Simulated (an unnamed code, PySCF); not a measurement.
In(H)(F)2(HOMe) (CH5F2InO), SMILES CO.[F][InH][F] (of its parts, which are bonded in the computed structure), neutral, multiplicity 1. Atoms are numbered in the order given.

```xyz
10

In    -0.5647     0.3212     0.0845
H     -2.1870     0.2278     0.5501
F      0.8869     1.2857     1.0025
F      0.0984     0.0648    -1.7891
C      1.9210    -1.6108     0.8149
O      0.6916    -1.5931     0.0695
H      2.6240    -2.3182     0.3503
H      1.6792    -1.9638     1.8258
H      2.3553    -0.6018     0.8786
H      0.8731    -1.3659    -0.8729
```

The structure is a stationary point at r2SCAN-D4/def2-SVP. The structure was generated by enumeration; whether it is a known compound was not checked. The def2 effective core potentials stand for the cores of In; spin–orbit coupling is left out.

Two levels are set side by side: PBE-D3(BJ)/def2-SVP (unnamed code) and r2SCAN-D4/def2-SVP (unnamed code). Each level has its own optimised geometry; the coordinates shown are those of the second. Frequencies come from the Hessian of PySCF at each geometry. Differences are taken from unrounded values.

```
quantity                            r2SCAN-D4
----------------------------------  ---------
mean bond length (Å)                    1.520
bond In1–F3 (Å)                         1.970
bond In1–F4 (Å)                         2.004
bond In1–O6 (Å)                         2.290
bond C5–O6 (Å)                          1.438
bond In1–H2 (Å)                         1.690
bond C5–H7 (Å)                          1.100
bond C5–H8 (Å)                          1.098
bond C5–H9 (Å)                          1.100
bond O6–H10 (Å)                         0.986
highest harmonic wavenumber (cm⁻¹)       3501
mean harmonic wavenumber (cm⁻¹)          1163
zero-point energy (kcal/mol)            39.91
```

Task: What does PBE-D3(BJ) give, and how far is it from r2SCAN-D4? (The exact figures need the calculation; the answer reports its results.)

Result: 
```tsv
quantity	PBE-D3(BJ)	PBE-D3(BJ) minus r2SCAN-D4
mean bond length (Å)	1.536	0.016
bond In1–F3 (Å)	1.987	0.017
bond In1–F4 (Å)	2.035	0.031
bond In1–O6 (Å)	2.325	0.035
bond C5–O6 (Å)	1.442	0.004
bond In1–H2 (Å)	1.705	0.015
bond C5–H7 (Å)	1.109	0.008
bond C5–H8 (Å)	1.106	0.009
bond C5–H9 (Å)	1.109	0.009
bond O6–H10 (Å)	1.003	0.017
highest harmonic wavenumber (cm⁻¹)	3253	-249
mean harmonic wavenumber (cm⁻¹)	1129	-34
zero-point energy (kcal/mol)	38.75	-1.16
```
